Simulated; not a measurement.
Reaction (homolysis of the F–Ga bond): `[CH3][Ga]([F])[SiH3]` → F• + `[CH3][Ga][SiH3]`•

Computed with an electronic-structure code on PBE0-D4/def2-TZVP structures; ΔE is electronic, products minus reactants. CCSD(T)/CBS is the MP2 limit (def2-TZVPP, def2-QZVPP) plus CCSD(T) − MP2 in def2-TZVPP, frozen cores. This one scheme is used for every species, atoms too. Functionals use def2-TZVPP. B3LYP here is the variant with VWN-RPA as its local correlation; programs differ in this. HSE06 is defined as in plane-wave codes. Open shells (•) are unrestricted, without spin–orbit coupling. Spin–orbit coupling would lower the free atoms: a little for F. Bonds to Ga are less sure, by a few kJ/mol each and by 10 to 20 or more in all where they break to atoms, as the def2 sets lack core-valence functions. Scalar relativity is left out up to krypton.

Q: What is ΔE at CCSD(T)/CBS? (Best estimate.)

A: the program gave: +577.6 kJ/mol.

Q: What do these levels give: r2SCAN0-D4, HSE06-D4, BHLYP-D4, BLYP, r2SCAN, B3LYP, HSE06, BHLYP, SCS-MP2/def2-TZVPP, CCSD(T)/def2-TZVPP, MP2/def2-QZVPP, MP2/CBS(def2)? (Best estimate.)

A: The calculation gave: r2SCAN0-D4 536.1, HSE06-D4 547.2, BHLYP-D4 526.4, BLYP 555.0, r2SCAN 556.8, B3LYP 548.2, HSE06 545.1, BHLYP 523.2, SCS-MP2/def2-TZVPP 575.2, CCSD(T)/def2-TZVPP 557.3, MP2/def2-QZVPP 603.3, MP2/CBS(def2) 611.2 kJ/mol.

Largest T1 diagnostic among the species: 0.014.

The D4 term adds +4.0 kJ/mol with B3LYP and +2.2 kJ/mol with PBE0; it sums over pairs of atoms, weighted by their polarisabilities, and B3LYP, whose exchange is more repulsive, gets the larger term. In def2-TZVPP, CCSD(T) changes the Hartree–Fock value by +155.3 kJ/mol (the triples alone add +10.7 kJ/mol) and MP2 changes it by +188.8 kJ/mol; breaking electron pairs costs correlation energy, which Hartree–Fock lacks.

Wall times of runs on species here (9 to 10 atoms): PBE0-D4/def2-TZVPP single point (2 runs), 3.2 to 3.6 s each; HSE06-D4/def2-TZVPP single point, 3.5 s; r2SCAN0-D4/def2-TZVPP single point (2 runs), 5.5 to 6 s each; MP2/def2-QZVPP single point (2 runs), 22 to 26 s each; PBE0-D4/def2-TZVP vibrational analysis (2 runs), 99 s to 2.2 min each; CCSD(T)/def2-TZVPP single point (2 runs), 2 to 2.5 min each. They ran on 4 threads of Intel Xeon Platinum 8175M (where recorded). Some hosts were shared, and the program was a development build.
